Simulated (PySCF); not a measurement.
# Does the structure fit the spectrum?

A compound C7H15P gives the data below (simulated from a calculation) and was assigned the structure `CC(C)(C)P1CCC1`.

¹³C{¹H} NMR (computed): δ 37.7 (CH2), 35.4 (CH), 29.2 (CH2, 2C), 28.2 (CH3), 24.2 (CH2), 19.4 (CH3).

¹H NMR (400 MHz, computed): δ 3.28 (m, 1H), 1.82 (m, 2H), 1.66 (m, 2H), 1.65 (m, 2H), 1.40 (m, 2H), 1.19 (t, 3H), 1.14 (d, 3H).

PySCF calculation with coordinates at the GFN2-xTB level and GIAO PBE0/pcSseg-1 shieldings; gas phase, single conformer, one averaged value for each set of equivalent atoms, non-relativistic Hamiltonian.

Referencing at the same level of theory: TMS for ¹H (31.72 ppm), ¹³C (186.93 ppm).

(1) Compare with the shifts computed for the proposed structure, pairing carbons in order of shift.

(2) Which isomer fits?

Answers

(1) Mapped SMILES: `[CH3:1][C:2]([CH3:3])([CH3:4])[P:5]1[CH2:6][CH2:7][CH2:8]1` (H(Xn): hydrogen on atom n).

| atom | computed for proposal | given list | difference |
| --- | --- | --- | --- |
| C2 | 33.2 | 37.7 | -4.5 |
| C1 | 27.5 | 35.4 | -7.9 |
| C3 | 27.5 | 29.2 | -1.7 |
| C4 | 27.5 | 29.2 | -1.7 |
| C7 | 26.6 | 28.2 | -1.6 |
| C6 | 18.2 | 24.2 | -6.0 |
| C8 | 18.2 | 19.4 | -1.2 |

The rms difference is 4.3 ppm and the largest -7.9 ppm at C1 (methyl carbon). The proposal also would give 4 carbon signals, not 6. The carbon types in order of shift don't match either: C, CH3, CH3, CH3, CH2, CH2, CH2 for the proposal against CH2, CH, CH2, CH2, CH3, CH2, CH3 in the data. The proposal doesn't fit.

(2) `C1P(CCC)CC1C`.

1. δC 35.4: sp3 CH in a ring; saturated and bonded to C and H only.
2. δC 28.2, 19.4: methyl carbon; aliphatic region, no heteroatom directly attached.
3. δC 24.2: sp3 CH2; saturated and bonded to C and H only.
4. δH 1.19, 1.14: hydrogen on a methyl carbon; far from electronegative atoms and π systems.

The shifts were computed for this structure.

Splittings by ³¹P in the carbon and heteronuclear signals aren't shown, as no couplings were computed. Shifts are as computed. Against solution values, carbons near 30 ppm lie about +3 ppm off and those near 130 ppm about +5 ppm. Of 1211 compounds with measured shifts, 218 miss one by over three times the rms of a fit or turn the order of signals round; such compounds aren't used in these exercises. No couplings were computed; multiplicities are counted from neighbouring protons, with m where these are inequivalent, close in shift, in a saturated or five-membered ring or joined by F or P, and br s for small geminal =CH2 splittings.

Cost: of two timed runs behind this (PBE0/pcSseg-1 NMR shielding; inputs of 23 atoms), the shorter took 1.8 min of wall time and the longer 2.5 min, on one thread (processor not recorded).
